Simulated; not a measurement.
`[GeH3][CH]1[CH2][GaH]1` + `C[SiH2]O` → `C[SiH2][O][GeH3]` + `[CH2]1[CH2][GaH]1` at 700 K and 1 bar (ligand exchange at a Ge–C bond).

Gas-phase electronic energies from the program, PBE0-D4/def2-TZVP geometries. CCSD(T)/CBS adds triple-zeta CCSD(T) − MP2 to the extrapolated MP2 energy (def2 sets, frozen cores). This one scheme is used for every species. For Ga, Ge outer-core shells are correlated without core-valence functions, which leaves a few kJ/mol of doubt a bond. Scalar relativity is left out up to krypton. One conformer a species, not always the lowest.

| species | CCSD(T)/CBS energy (Eh) | H − E (kJ/mol) | S (J/(mol·K)) |
| --- | --- | --- | --- |
| `[GeH3][CH]1[CH2][GaH]1` | -4080.30519 | 270.8 | 476.9 |
| `C[SiH2]O` | -405.96945 | 239.3 | 390.4 |
| `C[SiH2][O][GeH3]` | -2483.29571 | 301.9 | 513.2 |
| `[CH2]1[CH2][GaH]1` | -2002.97474 | 206.9 | 364.5 |

H − E and S are ideal-gas, rigid-rotor, harmonic terms from PBE0-D4/def2-TZVP, for one conformer and one mirror image of each species. 1 Eh = 2625.50 kJ/mol, R = 8.31446 J/(mol·K).

**Question.** By hand: ΔE, ΔH, ΔS and ΔG.

**Answer.** ΔE = (-2483.29571) + (-2002.97474) − (-4080.30519) − (-405.96945) = 0.00419 Eh = 11.0 kJ/mol. Δ(H − E) = 301.9 + 206.9 − 270.8 − 239.3 = -1.3, so ΔH = 9.7 kJ/mol. ΔS = 513.2 + 364.5 − 476.9 − 390.4 = 10.4 J/(mol·K). ΔG = 9.7 − 700 × (10.4)/1000 = 2.4 kJ/mol.

**Question.** By hand: the equilibrium constant, and the temperature at which ΔG would vanish if ΔH and ΔS stayed fixed.

**Answer.** log₁₀ K = −ΔG/(RT ln 10) = -0.2. ΔG = 0 at ΔH/ΔS = 933 K, though so small a ΔH makes that figure unsure.

TΔS isn't small against ΔH here. The sign of ΔG lies within the doubt. A doubt of 5 kJ/mol in ΔE shifts log₁₀ K by 0.4 here. Other conformers and mirror images would add mixing entropy, several J/(mol·K) or more a flexible species. Modes under 60 cm⁻¹, often nearly free rotors, make the harmonic entropy too high. These are equilibria of isolated gas molecules and say nothing of rates. Largest T1 diagnostic: 0.016 (customary marks: 0.02 for closed shells, 0.045 for open ones).

Wall-clock times of runs on species here (8 to 12 atoms): PBE0-D4/def2-TZVP relaxation (4 runs), 9.5 to 62 s each; PBE0-D4/def2-TZVP vibrational analysis (4 runs), 65 s to 3.8 min each. They ran on 2 to 4 threads of various AMD EPYC and Arm Neoverse processors (where recorded). Some hosts were shared, so the times are rough. The program was a development build.
